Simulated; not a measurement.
Values are calculated unless marked as measured or tabulated.
Species: Nd4+. Configuration: [Xe] 4f2. Code: a radial shooting solver on a logarithmic mesh with Libxc functionals. Model: Dirac Kohn-Sham, PBE, spin-unpolarised, spherical densities, finite nucleus; open shells are shared between the two j in proportion to 2j + 1; Fermi nuclear charge, rms radius 4.9123 fm.

Normalised radial functions P(r) = r R(r) (large component), r in bohr:

r	4d5/2	5p1/2	5p3/2
0.004019	0.0002	0.0145	0.0076
0.006191	0.0008	0.0267	0.0165
0.009461	0.0028	0.0486	0.0341
0.01457	0.0092	0.0870	0.0677
0.02227	0.0278	0.1438	0.1214
0.03403	0.0783	0.2078	0.1890
0.05241	0.2005	0.2294	0.2278
0.08009	0.4251	0.1167	0.1445
0.1234	0.6951	-0.1608	-0.1161
0.1885	0.6952	-0.3373	-0.3287
0.2904	0.0317	-0.0131	-0.0716
0.4437	-0.9816	0.4822	0.4441
0.6834	-1.3004	0.1597	0.2334
1.044	-0.7177	-0.7177	-0.6299
1.609	-0.1665	-0.8935	-0.9039
2.458	-0.0133	-0.3762	-0.4204
3.786	-0.0002	-0.0497	-0.0625
5.786	0.0000	-0.0014	-0.0020

4d5/2: eigenvalue -165.79 eV, 1 radial node at r = 0.294 bohr, <r> = 0.702 bohr, 90 % of the charge inside 1.05 bohr. 5p1/2: eigenvalue -65.159 eV, 3 radial nodes at r = 0.0980, 0.293, 0.739 bohr, <r> = 1.53 bohr, 90 % of the charge inside 2.20 bohr. 5p3/2: eigenvalue -61.395 eV, 3 radial nodes at r = 0.104, 0.307, 0.772 bohr, <r> = 1.60 bohr, 90 % of the charge inside 2.30 bohr.

Timing: the run behind this took 0.2 s (wall time) on one thread (processor not recorded).
